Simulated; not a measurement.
Reactions of C2H9ClN2Si, SMILES `CC[Si](N)(N)Cl`.

Gas-phase electronic energies from the program, PBE0-D4/def2-TZVP geometries. CBS: MP2 limit from def2 TZ/QZ plus the TZ coupled-cluster correction, frozen cores. This one scheme is used for every species. def2 core potentials past Kr. For Sn, Zr outer-core shells are correlated without core-valence functions, which leaves a few kJ/mol of doubt a bond. One conformer a species, not always the lowest.

(1) Order these by ΔE at CCSD(T)/CBS, lowest first. (An estimate is asked.)
A. `CC[Si](N)(N)Cl` + `[SiH3][NH][SnH3]` → `N[Si](N)([SiH3])Cl` + `CC[NH][SnH3]`
B. `CC[Si](N)(N)Cl` + `C=C(N)[SiH3]` → `N[Si](N)(N)Cl` + `C=C([SiH3])CC`
C. `CC[Si](N)(N)Cl` + `CCOC(=O)CC` → `CCOC(=O)C(C)CC` + `N[SiH](N)Cl`
D. `CC[Si](N)(N)Cl` + H₂O → `N[Si](N)(O)Cl` + `CC`
E. `CC[Si](N)(N)Cl` + `CC[O][Zr]([OH])([OH])[O]CC` → `CC[O][Zr]([OH])([O]CC)[O]CC` + `N[SiH](N)Cl`

Largest T1 diagnostic: 0.015, for `CC[O][Zr]([OH])([OH])[O]CC`.

## Answers

(1) D (-113.5 kJ/mol), B (-81.2 kJ/mol), C (+35.7 kJ/mol), E (+73.0 kJ/mol), A (+138.6 kJ/mol).

Wall-clock times of runs on species here: PBE0-D4/def2-TZVP vibrational analysis (10 runs), 0.8 s to 3.5 min each. They ran on 2 to 4 threads of various AMD EPYC, Arm Neoverse and Intel Xeon processors (where recorded). Some shared hosts; development build.
